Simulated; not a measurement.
Program: an electronic-structure code.

The input (input.yaml):

```yaml
crystal:
  periodic: [false, false, false]
  atoms:
    - { symbol: C, position_ang: [-2.37415, -0.208426, 2.097979] }
    - { symbol: C, position_ang: [-1.173859, -0.194983, 1.877966] }
    - { symbol: Si, position_ang: [0.626758, -0.159527, 1.51818] }
    - { symbol: Si, position_ang: [1.056693, 0.765607, -0.512559] }
    - { symbol: Si, position_ang: [0.11591, -0.319025, -2.262221] }
    - { symbol: H, position_ang: [-3.443852, -0.223013, 2.299669] }
    - { symbol: H, position_ang: [1.274518, 0.592702, 2.591496] }
    - { symbol: H, position_ang: [1.113364, -1.536033, 1.591037] }
    - { symbol: H, position_ang: [0.614933, 2.15697, -0.495894] }
    - { symbol: H, position_ang: [2.507193, 0.800482, -0.681289] }
    - { symbol: H, position_ang: [0.576795, -1.700642, -2.332445] }
    - { symbol: H, position_ang: [-1.337812, -0.339239, -2.156054] }
    - { symbol: H, position_ang: [0.464011, 0.330227, -3.520966] }
basis:
  gaussian: { orbitals: STO-3G }
hamiltonian:
  xc: revpbe
md:
  timestep: 1000.0
  n_steps: 25
  ensemble: nvt_nose_hoover
  temperature: 1000.0
  initial_velocities: maxwell_boltzmann
  seed: 37185
  nose_hoover: { tau: 50.0, chain_length: 5 }
scf:
  lower_state_search: "off"
```

Command:

```bash
$ dft run input.yaml --threads 1 --pin off --max-ram 2048MiB --backend cpu --events-out ev --progress --plain --runs-dir out
```

Task: What happens when this is run, and what is wrong with the input?

Result: The time step is many times too long. The program accepted the input, but its numbers aren't properties of this system. The run went to its last step.

```
md step     0: t =     0.00 fs  T =  1000.0 K  F+E_penalty+E_count = -25530.85522339 eV  E_kin = 1.421860 eV  conserved = -25529.43336340 eV  (13 SCF iters)
md step     1: t =  1000.00 fs  T =  1072.0 K  F+E_penalty+E_count = -25455.30613593 eV  E_kin = 1.524220 eV  conserved = -25433.27020179 eV  (718 SCF iters)
md step     2: t =  2000.00 fs  T =  1064.2 K  F+E_penalty+E_count = -25455.30334093 eV  E_kin = 1.513146 eV  conserved = -25400.44674617 eV  (126 SCF iters)
md step     3: t =  3000.00 fs  T =   924.1 K  F+E_penalty+E_count = -25455.34537851 eV  E_kin = 1.313894 eV  conserved = -25400.33692041 eV  (390 SCF iters)
md step     4: t =  4000.00 fs  T =  1147.6 K  F+E_penalty+E_count = -25455.29937462 eV  E_kin = 1.631794 eV  conserved = -25399.93440329 eV  (105 SCF iters)
md step     5: t =  5000.00 fs  T =  1665.9 K  F+E_penalty+E_count = -25455.32591702 eV  E_kin = 2.368615 eV  conserved = -25399.92333563 eV  (127 SCF iters)
md step     6: t =  6000.00 fs  T =   742.9 K  F+E_penalty+E_count = -25455.31285174 eV  E_kin = 1.056238 eV  conserved = -25399.82320170 eV  (136 SCF iters)
md step     7: t =  7000.00 fs  T =  1328.4 K  F+E_penalty+E_count = -25455.32188012 eV  E_kin = 1.888831 eV  conserved = -25399.79983198 eV  (147 SCF iters)
md step     8: t =  8000.00 fs  T =   760.2 K  F+E_penalty+E_count = -25455.29657949 eV  E_kin = 1.080827 eV  conserved = -25399.78561994 eV  (100 SCF iters)
md step     9: t =  9000.00 fs  T =  1157.5 K  F+E_penalty+E_count = -25455.28170138 eV  E_kin = 1.645766 eV  conserved = -25399.78910395 eV  (119 SCF iters)
md step    10: t = 10000.00 fs  T =   917.1 K  F+E_penalty+E_count = -25455.27693564 eV  E_kin = 1.304031 eV  conserved = -25399.78939976 eV  (173 SCF iters)
md step    11: t = 11000.00 fs  T =  1015.6 K  F+E_penalty+E_count = -25455.27472609 eV  E_kin = 1.444023 eV  conserved = -25399.78950348 eV  (104 SCF iters)
md step    12: t = 12000.00 fs  T =   816.0 K  F+E_penalty+E_count = -25455.27447781 eV  E_kin = 1.160233 eV  conserved = -25399.78950869 eV  (271 SCF iters)
md step    13: t = 13000.00 fs  T =   849.3 K  F+E_penalty+E_count = -25455.27608688 eV  E_kin = 1.207609 eV  conserved = -25399.78953112 eV  (169 SCF iters)
md step    14: t = 14000.00 fs  T =  1404.8 K  F+E_penalty+E_count = -25455.27950786 eV  E_kin = 1.997492 eV  conserved = -25399.78916790 eV  (207 SCF iters)
md step    15: t = 15000.00 fs  T =   805.5 K  F+E_penalty+E_count = -25455.29447745 eV  E_kin = 1.145298 eV  conserved = -25399.78197910 eV  (88 SCF iters)
md step    16: t = 16000.00 fs  T =  1013.3 K  F+E_penalty+E_count = -25455.27524101 eV  E_kin = 1.440723 eV  conserved = -25399.72544417 eV  (108 SCF iters)
md step    17: t = 17000.00 fs  T =   893.0 K  F+E_penalty+E_count = -25455.27158247 eV  E_kin = 1.269719 eV  conserved = -25399.72686968 eV  (153 SCF iters)
md step    18: t = 18000.00 fs  T =  1033.3 K  F+E_penalty+E_count = -25455.27427345 eV  E_kin = 1.469177 eV  conserved = -25399.72713899 eV  (88 SCF iters)
md step    19: t = 19000.00 fs  T =   952.1 K  F+E_penalty+E_count = -25455.27736331 eV  E_kin = 1.353744 eV  conserved = -25399.72862994 eV  (171 SCF iters)
md step    20: t = 20000.00 fs  T =  1340.5 K  F+E_penalty+E_count = -25455.27514967 eV  E_kin = 1.906033 eV  conserved = -25399.72784492 eV  (244 SCF iters)
md step    21: t = 21000.00 fs  T =   883.0 K  F+E_penalty+E_count = -25455.27325752 eV  E_kin = 1.255565 eV  conserved = -25399.72770054 eV  (161 SCF iters)
md step    22: t = 22000.00 fs  T =   874.7 K  F+E_penalty+E_count = -25455.27320573 eV  E_kin = 1.243756 eV  conserved = -25399.72836144 eV  (208 SCF iters)
md step    23: t = 23000.00 fs  T =  1633.4 K  F+E_penalty+E_count = -25455.27311362 eV  E_kin = 2.322458 eV  conserved = -25399.72851314 eV  (182 SCF iters)
md step    24: t = 24000.00 fs  T =   849.7 K  F+E_penalty+E_count = -25455.27193938 eV  E_kin = 1.208109 eV  conserved = -25399.72849262 eV  (313 SCF iters)
md step    25: t = 25000.00 fs  T =  1072.3 K  F+E_penalty+E_count = -25455.27042709 eV  E_kin = 1.524617 eV  conserved = -25399.72841654 eV  (285 SCF iters)
Total energy: -25455.27055146 eV, -935.4639385642 hartree
Atom 0 at  -541.160556  -260.521837  -726.516244 Å, force     0.000000    -0.000000     0.000000 eV/Å
Atom 1 at   -13.160961     6.775085    73.665917 Å, force     0.000010    -0.000003     0.000009 eV/Å
Atom 2 at    27.857749    55.741177     5.214442 Å, force     0.000667     0.000034     0.000683 eV/Å
Atom 3 at    87.071360     2.665723   337.518798 Å, force     0.000001    -0.000001    -0.000001 eV/Å
Atom 4 at   136.649811   109.731050   -80.743378 Å, force     0.000036     0.000017    -0.000020 eV/Å
Atom 5 at   -27.706018   -87.198108  -153.526722 Å, force     0.000009    -0.000003     0.000009 eV/Å
Atom 6 at    49.397543    18.587424    81.220343 Å, force    -0.000023     0.000005    -0.000019 eV/Å
Atom 7 at    44.243940    57.399418    20.694013 Å, force    -0.000673    -0.000046    -0.000672 eV/Å
Atom 8 at -1006.980939 -1518.215502   110.226716 Å, force     0.000000     0.000000    -0.000000 eV/Å
Atom 9 at   161.376137  -483.634567   722.651470 Å, force    -0.000000     0.000001    -0.000001 eV/Å
Atom 10 at   -91.381234     7.327119  -194.195885 Å, force    -0.000001     0.000012     0.000002 eV/Å
Atom 11 at   230.288619   169.071578  -153.100667 Å, force    -0.000018    -0.000011     0.000012 eV/Å
Atom 12 at   245.985135   178.821991    55.254348 Å, force    -0.000008    -0.000005    -0.000003 eV/Å
Dipole moment:    88.639179   217.973309    -9.737611 e Å
```

The revPBE/STO-3G dynamics run behind this (13 atoms in its input) took 49 s of wall time on one thread of Arm Neoverse V2, with a peak memory of 0.085 GiB. The host was shared, and the program was a development build.
